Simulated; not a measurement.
Reactions of C2H6AlPSi (`C#C[SiH2][PH][AlH2]`).

Isolated molecules relaxed with PBE0-D4/def2-TZVP; ΔE leaves out vibrations. CCSD(T)/CBS adds triple-zeta CCSD(T) − MP2 to the extrapolated MP2 energy (def2 sets, frozen cores). This one scheme is used for every species, atoms too. For atomizations the MP2-based limit and the directly extrapolated one differ by several kJ/mol either way, and by 10 to 25 for some Ge, Se and Sn compounds, so smaller differences from it don't rank the levels. Functionals use def2-TZVPP. Open shells (•) are unrestricted, without spin–orbit coupling. Spin–orbit coupling would lower the free atoms: a little for Al, C, Si. Bonds to Br are less sure, by a few kJ/mol each and by 10 to 20 or more in all where they break to atoms, as the def2 sets lack core-valence functions. Scalar relativity is left out up to krypton. Each species was taken in one conformer, which may not be the lowest. Close contacts that the SMILES don't draw, and that count in the energies: H···Si 1.63 Å in `O[SiH]1C[SiH2]1`; Al···F 2.25 Å in `FC(F)(F)C[O][AlH2]`.

| reaction | CCSD/CBS(def2) (kcal/mol) | revPBE-D4 (kcal/mol) | LDA (SPW92) (kcal/mol) | CCSD(T)/CBS(def2) (kcal/mol) |
| --- | --- | --- | --- | --- |
| `C#C[SiH2][PH][AlH2]` + NH₃ → `N[PH][AlH2]` + `C#C[SiH3]` | 26.1 | 30.5 | 31.2 | 28.3 |
| `C#C[SiH2][PH][AlH2]` + `O[SiH]1C[SiH2]1` → `C#C[SiH2]O` + `[AlH2][PH][SiH]1C[SiH2]1` | -14.0 | -13.8 | -12.5 | -14.4 |
| `C#C[SiH2][PH][AlH2]` + `OCC(F)(F)F` → `FC(F)(F)C[O][AlH2]` + `C#C[SiH2]P` | -12.4 | -6.4 | -6.2 | -11.0 |
| `C#C[SiH2][PH][AlH2]` + HBr → `[AlH2][Br]` + `C#C[SiH2]P` | -19.8 | -12.9 | -10.6 | -17.8 |
| `C#C[SiH2][PH][AlH2]` + `O[SiH2][AlH2]` → `[AlH2][O][SiH2][AlH2]` + `C#C[SiH2]P` | -18.0 | -10.6 | -8.9 | -15.9 |
| `C#C[SiH2][PH][AlH2]` + `C1[SiH2][SiH2]1` → `[AlH2][PH][SiH]1C[SiH2]1` + `C#C[SiH3]` | -5.4 | -7.7 | -7.3 | -6.2 |
| `C#C[SiH2][PH][AlH2]` + H₂ → `C#C[SiH2]P` + `[AlH3]` | 16.5 | 22.7 | 24.0 | 19.1 |
| `C#C[SiH2][PH][AlH2]` + CH₃NH₂ → `C[NH][AlH2]` + `C#C[SiH2]P` | -2.4 | 2.3 | 2.8 | -0.9 |
| `C#C[SiH2][PH][AlH2]` + `C[SiH2]N` → `C[SiH2]N[PH][AlH2]` + `C#C[SiH3]` | 23.3 | 26.8 | 29.1 | 24.9 |
| `C#C[SiH2][PH][AlH2]` → Al• + 2 C• + 6 H• + P• + Si• | 863.9 | 873.1 | 992.5 | 879.4 |

Largest T1 diagnostic: 0.018, for Al•.

Wall times of runs on species here (2 to 14 atoms): revPBE-D4/def2-TZVPP single point (21 runs), 0.1 to 3.4 s each; PBE-D4/def2-TZVPP single point (21 runs), 0.1 to 4.2 s each; PBE0-D4/def2-TZVPP single point (21 runs), 0.05 to 5.5 s each; PBE0-D4/def2-TZVP relaxation (21 runs), 0.15 to 71 s each; CCSD(T)/def2-TZVPP single point (21 runs), 0.1 s to 17 min each; PBE0-D4/def2-TZVP vibrational analysis (21 runs), 0.15 s to 4.7 min each. They ran on 2 to 4 threads of various AMD EPYC and Arm Neoverse processors (where recorded). Some hosts were shared, and the program was a development build.
